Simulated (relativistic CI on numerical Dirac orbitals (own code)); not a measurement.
Slater and spin-orbit integrals, Ds⁷⁸⁺

Computed by Dirac-Coulomb-Breit CI, separate exchange-only KLI orbitals for each configuration, model QED (radiative potential, 1s self-energy scaled to tabulated hydrogen-like ionisation energies), unscaled Slater integrals (own radial code, finite nucleus).

Slater integrals F^k, G^k are unscaled and averaged over j, outside the closed core [Ar] 3d10; ζ comes from projecting the Hamiltonian with its Breit term on Σ l·s of the shell.

- 4s2.4p2: F^2(4p,4p) = 426240, ζ(4p) = 4.6324e+06 cm⁻¹; <r>(4p) = 0.2308, <r^2>(4p) = 0.06091 (bohr units).
- 4s2.4p.4d: ζ(4p) = 4.636e+06, F^2(4p,4d) = 422660, G^1(4p,4d) = 512560, G^3(4p,4d) = 329250, ζ(4d) = 503570 cm⁻¹; <r>(4p) = 0.2308, <r^2>(4p) = 0.06093, <r>(4d) = 0.2315, <r^2>(4d) = 0.06154 (bohr units).
- 4s.4p3: F^2(4p,4p) = 426270, G^1(4s,4p) = 550550, ζ(4p) = 4.6296e+06 cm⁻¹; <r>(4s) = 0.2165, <r^2>(4s) = 0.05313, <r>(4p) = 0.2308, <r^2>(4p) = 0.0609 (bohr units).

Averages of the first 10 configurations, taken without configuration mixing, which lowers the lowest level and can move excited configurations by several eV; other configurations of the list can lie among them:

| Configuration | Parity | States | Average energy above the lowest level (eV) |
| --- | --- | --- | --- |
| 4s2.4p2 | even | 15 | 1145.6 |
| 4s2.4p.4d | odd | 60 | 1823.5 |
| 4s.4p3 | odd | 40 | 1928.3 |
| 4s2.4d2 | even | 45 | 2507.0 |
| 4s2.4p.4f | even | 84 | 2222.9 |
| 4p4 | even | 15 | 2730.4 |
| 4s.4p2.4d | even | 300 | 2598.0 |
| 4s2.4f2 | even | 91 | 3302.8 |
| 4s.4p2.4f | odd | 420 | 2997.5 |
| 4p2.4d2 | even | 675 | 4059.2 |

Run time: the calculation behind this needed 1.6 s (wall time) on one thread (processor not recorded).
